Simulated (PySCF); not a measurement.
Isomers of C7H9O2P, mass 156.034 u with the commonest isotopes. Method used: PySCF 2.14.0, PBE0-D3(BJ)/def2-SVP geometry optimisation, gas phase. One conformer each, none proved a minimum here; rigid rotors.

**Question.** Order these by rotational constant A, smallest first.
A. `[CH2:1]=[CH:2][C:3]1=[C:4]([CH3:5])[P@:6]1(=[O:7])[C:8]([CH3:9])=[O:10]` with C1–C2–C3–C4 -178°, C4–P6–C8–C9 161°
B. `[CH3:1][C@@H:2]1[CH2:3][P@:4]1(=[O:5])[c:6]1[cH:7][cH:8][cH:9][o:10]1` with C3–P4–C6–C7 162°
C. `[CH3:1][C@@H:2]1[CH2:3][P@@:4]1(=[O:5])[c:6]1[cH:7][cH:8][o:9][cH:10]1` with C3–P4–C6–C7 24°
D. `[CH3:1][P@:2](=[O:3])([OH:4])[c:5]1[cH:6][cH:7][cH:8][cH:9][cH:10]1` with C1–P2–O4–H 169°, C1–P2–C5–C6 -113°

**Answer.** A (1375 MHz), B (1949 MHz), D (2376 MHz), C (2654 MHz).

**Question.** Order these by rotational constant B, smallest first.
A. `[CH3:1][C@@H:2]1[CH2:3][P@:4]1(=[O:5])[c:6]1[cH:7][cH:8][cH:9][o:10]1` with C3–P4–C6–C7 162°
B. `[CH3:1][C@@H:2]1[CH2:3][P@@:4]1(=[O:5])[c:6]1[cH:7][cH:8][o:9][cH:10]1` with C3–P4–C6–C7 24°
C. `[CH2:1]=[CH:2][C:3]1=[C:4]([CH3:5])[P@:6]1(=[O:7])[C:8]([CH3:9])=[O:10]` with C1–C2–C3–C4 -178°, C4–P6–C8–C9 161°
D. `[CH:1]#[C:2][P:3]([CH2:4][CH:5]=[CH2:6])[C:7](=[O:8])[O:9][CH3:10]` with C2–P3–C4–C5 67°, P3–C4–C5–C6 109°, C2–P3–C7–O8 130°, P3–C7–O9–C10 -177°
E. `[CH3:1][P@:2](=[O:3])([OH:4])[c:5]1[cH:6][cH:7][cH:8][cH:9][cH:10]1` with C1–P2–O4–H 169°, C1–P2–C5–C6 -113°

**Answer.** D (687.5 MHz), B (730.2 MHz), E (785.4 MHz), C (868.9 MHz), A (949.3 MHz).

**Question.** Order these by rotational constant C, largest first.
A. `[CH3:1][C@@H:2]1[CH2:3][P@:4]1(=[O:5])[c:6]1[cH:7][cH:8][cH:9][o:10]1` with C3–P4–C6–C7 162°
B. `[CH3:1][C@@H:2]1[CH2:3][P@@:4]1(=[O:5])[c:6]1[cH:7][cH:8][o:9][cH:10]1` with C3–P4–C6–C7 24°
C. `[CH2:1]=[CH:2][C:3]1=[C:4]([CH3:5])[P@:6]1(=[O:7])[C:8]([CH3:9])=[O:10]` with C1–C2–C3–C4 -178°, C4–P6–C8–C9 161°
D. `[CH3:1][P@:2](=[O:3])([OH:4])[c:5]1[cH:6][cH:7][cH:8][cH:9][cH:10]1` with C1–P2–O4–H 169°, C1–P2–C5–C6 -113°
E. `[CH:1]#[C:2][P:3]([CH2:4][CH:5]=[CH2:6])[C:7](=[O:8])[O:9][CH3:10]` with C2–P3–C4–C5 67°, P3–C4–C5–C6 109°, C2–P3–C7–O8 130°, P3–C7–O9–C10 -177°

**Answer.** C (771.7 MHz), A (730.2 MHz), D (691.0 MHz), B (637.1 MHz), E (544.5 MHz).

```json
{"SMILES": "C[C@@H]1C[P@]1(=O)c1ccco1", "point group": "C1", "Ia (u·Å²)": "259.30", "Ib (u·Å²)": "532.37", "Ic (u·Å²)": "692.13", "κ": "-0.64", "μa (D)": "1.69", "μb (D)": "3.54", "μc (D)": "0.31"}
{"SMILES": "C#CP(CC=C)C(=O)OC", "point group": "C1", "Ia (u·Å²)": "259.55", "Ib (u·Å²)": "735.12", "Ic (u·Å²)": "928.18", "κ": "-0.80", "μa (D)": "0.94", "μb (D)": "1.11", "μc (D)": "0.68"}
{"SMILES": "C[C@@H]1C[P@@]1(=O)c1ccoc1", "point group": "C1", "Ia (u·Å²)": "190.42", "Ib (u·Å²)": "692.14", "Ic (u·Å²)": "793.24", "κ": "-0.91", "μa (D)": "0.98", "μb (D)": "3.91", "μc (D)": "0.03"}
{"SMILES": "C=CC1=C(C)[P@]1(=O)C(C)=O", "point group": "C1", "Ia (u·Å²)": "367.56", "Ib (u·Å²)": "581.65", "Ic (u·Å²)": "654.85", "κ": "-0.68", "μa (D)": "1.50", "μb (D)": "0.24", "μc (D)": "1.67"}
{"SMILES": "C[P@](=O)(O)c1ccccc1", "point group": "C1", "Ia (u·Å²)": "212.72", "Ib (u·Å²)": "643.50", "Ic (u·Å²)": "731.41", "κ": "-0.89", "μa (D)": "2.27", "μb (D)": "2.31", "μc (D)": "0.50"}
```

Timing: 5 timed runs behind this (PBE0-D3(BJ)/def2-SVP geometry optimisation; inputs of 19 atoms) needed 2.9 to 4.5 min of wall time each (median 3.6 min), on one thread of various Arm Neoverse and Intel Xeon processors. The hosts were shared with other jobs, which can slow a run.
